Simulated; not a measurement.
Results of a calculation; reference values are marked as such.
Species: Ni. Configuration: [Ar] 3d8 4s1.75 4p0.25 (fractional occupations, a model configuration).

Level of theory: scalar-relativistic Kohn-Sham, revPBE, spin-polarised, spherical densities, finite nucleus; open shells are filled with parallel spins first; Fermi nuclear charge, rms radius 3.7757 fm (a radial shooting solver on a logarithmic mesh with Libxc functionals).

Energy parts (eV):
| part | energy |
|---|---|
| total | -41379.742 |
| kinetic | 41954.379 |
| electron-nucleus | -99298.963 |
| Hartree | 17690.295 |
| exchange-correlation | -1725.453 |

Orbitals (lengths in bohr, moments of r in powers of bohr; <r^-3> diverges for s and p1/2):
orbital  occ.  eigenvalue (eV)   <1/r>  <r^-3>
1s up       1        -8213.177   28.09       -
1s down     1        -8213.168   28.09       -
2s up       1        -982.8110   6.069       -
2s down     1        -981.7113   6.074       -
2p up       3        -845.3371   5.955   623.6
2p down     3        -844.5118   5.959   624.6
3s up       1        -112.6071   1.920       -
3s down     1        -110.3482   1.915       -
3p up       3         -72.8690   1.772   79.54
3p down     3         -70.6446   1.767   78.91
3d up       5         -10.2303   1.372   7.046
3d down     3          -8.1673   1.349   6.842
4s up       1          -6.2455  0.4738       -
4s down  0.75          -5.4707  0.4597       -
4p up    0.25          -1.6300  0.3096   2.063
4p down     0          -1.1675  0.2900   1.714

The highest occupied level is 4p up at -1.630 eV. The spin density at the nucleus is 1.776 e/bohr^3 (1s -0.004, 2s -1.352, 3s 0.752, 4s 2.381). The density falls to 0.001 e/bohr^3 at r = 4.36 bohr.

The calculation behind this took 0.29 s of wall time on one thread (processor not recorded).
